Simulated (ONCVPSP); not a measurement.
# Building the ONCV potential for Cr (Z = 24) (PBE, scalar-relativistic).

ONCVPSP 4.0.1 input, shortened (lines: element, Z, core and valence counts, functional; n l f; lmax; l rc ep ncon nbas qcut; lloc lpopt rc5 dvloc0; l nproj debl; icmod fcfact rcfact), PBE, scalar-relativistic:

```
  Cr 24.00    3    4        4      upf
    1    0    2.00
    2    0    2.00
    2    1    6.00
    3    0    2.00
    3    1    6.00
    3    2    5.00
    4    0    1.00
    2
    0    1.35    0.00    4    7    8.90
    1    0.85    0.00    4    7   10.00
    2    1.00    0.00    3    6    9.20
    4    5    0.60    4.00
    0    3    0.30
    1    1    1.40
    2    1    1.50
    1    0.20    0.00
```

All-electron outer shells of the reference configuration (PBE, scalar-relativistic, ld1.x):

```tsv
shell	level (eV)	outermost node (bohr)	outermost maximum (bohr)
2p	-560.70	–	0.20
3s	-73.99	0.36	0.78
3p	-45.44	0.33	0.80
4s	-4.01	1.12	2.74
3d	-2.91	–	0.84
```

Results:

* Ghost test: ghosts flagged at negative energy: s at -14001.6 eV; GHOST(+) flags only above 600 eV; a true bound ghost makes a file unfit for plane-wave use
* Configuration tests: 1 of 4 tests not solved or not reliable
* rms error of d²Exc/dni dnj: 1.52 mHa without and 1.25 mHa with the model core

Generation and tests took about 2.8 s on one core of a shared server CPU.
